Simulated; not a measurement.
Reaction (ligand exchange at the Al–O bond): `B[O][Al]([Cl])[Cl]` + CH₃OH → `C[O][Al]([Cl])[Cl]` + `BO`

Calculated with an electronic-structure code (gas phase, PBE0-D4/def2-TZVP geometries, no zero-point term in ΔE). CBS: MP2 limit from def2 TZ/QZ plus the TZ coupled-cluster correction, frozen cores. This one scheme is used for every species. Functionals use def2-TZVPP. Each species was taken in one conformer, which may not be the lowest.

```csv
level,ΔE (kcal/mol),difference from CCSD(T)/CBS
LDA (SPW92),-2.8,-1.8
r2SCAN0-D4,-1.0,0.0
CAM-B3LYP-D4,-1.3,-0.3
B2PLYP,-1.3,-0.3
PBE,-2.0,-1.0
CAM-B3LYP,-1.1,-0.1
HF/def2-TZVPP,1.0,2.0
SCS-MP2/def2-TZVPP,-1.2,-0.2
HF/def2-QZVPP,1.1,2.1
MP2/def2-QZVPP,-1.4,-0.4
CCSD(T)/CBS,-1.0,0
```

Largest T1 diagnostic among the species: 0.014.

Leaving LDA and LC-ωPBE aside and taking each functional with its dispersion term where it has one, the values, not all of them listed here, spread over 1.8 kcal/mol, from PBE-D4 to BHLYP-D4. LDA lies −0.8 kcal/mol from PBE without D4. At CCSD(T), def2-SVP lies −1.4 kcal/mol from the extrapolated value and def2-TZVPP −0.4 kcal/mol.

CCSD(T)/CBS has its own doubt, a few kJ/mol and more with outer-core shells, so smaller differences from it don't rank the levels.

Wall times of runs on species here (5 to 8 atoms): CCSD(T)/def2-SVP single point (4 runs), 0.3 to 3.5 s each; PBE0-D4/def2-TZVP vibrational analysis (4 runs), 13 s to 2.4 min each. They ran on 2 to 4 threads of Arm Neoverse V1 (where recorded). Some hosts were shared with other jobs. The program was a development build.
